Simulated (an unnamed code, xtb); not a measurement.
Final energies of [GeH5O4]+ (drawn as [OH][Ge]([OH])([OH])[OH2+]), multiplicity 1 in kcal/mol relative to the start "torsions set: O1-Ge2-O5-H9 = 60 deg, O5-Ge2-O3-H7 = 90 deg", each level at its own relaxed geometry (xtb for GFN2-xTB, else the unnamed code in def2-TZVP; the unnamed code runs restricted). Saddle points were followed down their imaginary modes. A star marks a level that ends at another structure (bonds, symmetry or shape) than PBE0. A few starts can't show that the lowest structure is among them.

The structure taken as zero, at PBE0/def2-TZVP:

```xyz
10

O      0.3516    -0.3210     1.8197
Ge     0.3731    -0.0926     0.1213
O      0.3812    -1.4505    -0.9360
O      1.1411     1.3583    -0.3807
O     -1.4931     0.3226    -0.2848
H      0.1969    -1.2183     2.1394
H      1.1206    -1.5208    -1.5516
H      1.6734     1.8072     0.2880
H     -1.8675     1.2043    -0.1406
H     -1.8772    -0.0888    -1.0743
```
Charge +1, spin multiplicity 1.

```csv
start,ends at PBE0 as,GFN2-xTB,PBE,PBE0
"torsions set: O1-Ge2-O5-H9 = 60 deg, O5-Ge2-O3-H7 = 90 deg",same bonds (C1),0.0,0.0,0.0
flat 2D drawing taken as the geometry,"complex of GeH3O3 + H2O (closest contact O···H 1.5 Å, total charge +1), O.[OH][Ge]([OH])=[OH+] (Cs)",17.6*,15.7,20.6
```

* flat 2D drawing taken as the geometry, GFN2-xTB: complex of GeH3O3 + H2O (closest contact O···H 2.1 Å, total charge +1), O.[OH][Ge]([OH])=[OH+] (Cs); against PBE0: H–O 0.96/0.97 against 0.96/0.97/1.02 Å; Ge–O 1.65/1.67 against 1.68/1.70 Å.

flat 2D drawing taken as the geometry at PBE0: The run left the plane of its flat start without a push: numerical noise or an electronic solution of lower symmetry broke it.
flat 2D drawing taken as the geometry at PBE0: Which piece holds the charge is not read from the run.
flat 2D drawing taken as the geometry at PBE0: Distances between the pieces and their soft modes are only loosely converged.
